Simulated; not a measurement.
Gas-phase electronic energies from the program, PBE0-D4/def2-TZVP geometries. CCSD(T)/CBS is the MP2 limit (def2-TZVPP, def2-QZVPP) plus CCSD(T) − MP2 in def2-TZVPP, frozen cores. This one scheme is used for every species. Functionals use def2-TZVPP. Each species was taken in one conformer, which may not be the lowest.

`FC(F)(F)Cc1ccccc1` + `[CH3][AlH2]` → `[CH3][AlH][c]1ccccc1` + `CC(F)(F)F`  (formal exchange of groups at a C–C bond)

CCSD(T)/CBS gives -0.49 eV.

Task: Another level gave -0.43 eV. Which?
A. BLYP/def2-TZVPP
B. ωB97X-V/def2-TZVPP
C. B97M-V/def2-TZVPP
D. PBE0/def2-TZVPP

Result: B. ωB97X-V -0.43, PBE0 -0.49, BLYP -0.55, B97M-V -0.38 eV.

Largest T1 diagnostic among the species: 0.011.

At CCSD(T), def2-SVP lies +0.16 eV from the extrapolated value and def2-TZVPP +0.03 eV. Leaving LDA and LC-ωPBE aside and taking each functional with its dispersion term where it has one, the values, not all of them listed here, spread over 0.14 eV, from B2PLYP to B97M-V. LDA lies +0.12 eV from PBE without D4.

CCSD(T)/CBS has its own doubt, a few kJ/mol and more with outer-core shells, so smaller differences from it don't rank the levels.

Wall times of runs on species here (7 to 18 atoms): PBE0-D4/def2-TZVPP single point (4 runs), 1.2 to 7 s each on 2 to 4 threads, plus one NVIDIA H100 GPU for 2 of the runs; CCSD(T)/def2-QZVPP single point, 6.2 min on 2 threads. The processor was AMD EPYC 7R13 (where recorded). Some hosts and some GPUs were shared with other jobs. The program was a development build.
